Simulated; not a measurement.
Reactions of H8OSi2Sn, SMILES `O[SiH2][SiH2][SnH3]`.

Gas-phase electronic energies from the program, PBE0-D4/def2-TZVP geometries. CCSD(T)/CBS adds triple-zeta CCSD(T) − MP2 to the extrapolated MP2 energy (def2 sets, frozen cores). This one scheme is used for every species. DFT in def2-TZVPP. B3LYP here is the variant with VWN-RPA as its local correlation; programs differ in this. def2 core potentials past Kr. For Ga, Se, Sn outer-core shells are correlated without core-valence functions, which leaves a few kJ/mol of doubt a bond. Scalar relativity is left out up to krypton. Each species was taken in one conformer, which may not be the lowest.

```csv
reaction,B3LYP-D4 (eV),PBE-D4 (eV),CCSD(T)/CBS(def2) (eV)
`O[SiH2][SiH2][SnH3]` + H–F → `F[SiH2][SnH3]` + `O[SiH3]`,-1.18,-0.92,-1.12
`O[SiH2][SiH2][SnH3]` + H₂ → `[SnH4]` + `O[SiH2][SiH3]`,0.17,0.29,0.25
`O[SiH2][SiH2][SnH3]` + H₂ → `[SiH3][SnH3]` + `O[SiH3]`,-0.16,0.01,-0.15
`O[SiH2][SiH2][SnH3]` → `O[SiH]` + `[SiH3][SnH3]`,1.86,1.99,1.93
`O[SiH2][SiH2][SnH3]` + `C=N` → `C=N[SiH2][SiH2]O` + `[SnH4]`,-0.01,0.12,0.10
`O[SiH2][SiH2][SnH3]` + H₂Se → `O[SiH2][SiH2][SeH]` + `[SnH4]`,-0.31,-0.27,-0.28
`O[SiH2][SiH2][SnH3]` + `FCS` → `FC[S][SnH3]` + `O[SiH2][SiH3]`,-0.21,-0.13,-0.21
`O[SiH2][SiH2][SnH3]` + `[NH2][GaH][OH]` → `[NH2][GaH][O][SiH2]O` + `[SiH3][SnH3]`,-1.41,-1.14,-1.38
`O[SiH2][SiH2][SnH3]` + `CN[SiH2]Cl` → `CN([SiH2]O)[SiH2]Cl` + `[SiH3][SnH3]`,-0.67,-0.48,-0.68
`O[SiH2][SiH2][SnH3]` + HCl → `O[SiH2][SiH2]Cl` + `[SnH4]`,-0.59,-0.47,-0.52
```

Largest T1 diagnostic: 0.016, for `O[SiH]`.

Wall-clock times of runs on species here (2 to 14 atoms): PBE-D4/def2-TZVPP single point (21 runs), 0.1 to 3.7 s each on 2 to 4 threads, plus one NVIDIA H100 GPU for one of the runs; PBE0-D4/def2-TZVP vibrational analysis (17 runs), 0.15 s to 3 min each on 2 to 4 threads. They ran on various AMD EPYC, Arm Neoverse and Intel Xeon processors (where recorded). Some hosts and some GPUs were shared with other jobs. The program was a development build.
